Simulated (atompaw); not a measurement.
LDA (PW92) PAW (atompaw) dataset for germanium, scalar-relativistic all-electron reference.

| Quantity | Value |
| --- | --- |
| Element | Ge |
| Generator | atompaw 4.2.0.5 |
| Type | PAW |
| Functional | LDA (PW92) |
| Relativity | scalar-relativistic |
| Frozen core | [Ar] 3d10 |
| Valence charge | 4 |
| Reference configuration | 4s2 4p2 |
| Partial waves | 4s (bound): rc 1.55 bohr; 4s channel at -0.3 Ry: rc 2.10 bohr; 4p (bound): rc 2.10 bohr; 4p channel at 3 Ry: rc 2.10 bohr; 4d channel at -0.1 Ry: rc 2.10 bohr |
| Local potential | bessel scheme, radius 1.90 bohr |
| Core correction | smooth core density matched at 2.05 bohr |
| Augmentation charge | sinc compensation charge, radius 1.60 bohr; PAW radius 2.10 bohr; waves and projectors: custom polynom vanderbiltortho |

Does this generation succeed?

No. atompaw 4.2.0.5 stopped with "atompaw: The overlap operator has at least one negative eigenvalue!": the overlap operator built from these waves and projectors is not positive definite.

Run time: the atompaw run behind this lasted 8.3 s of wall time on one thread (processor not recorded).
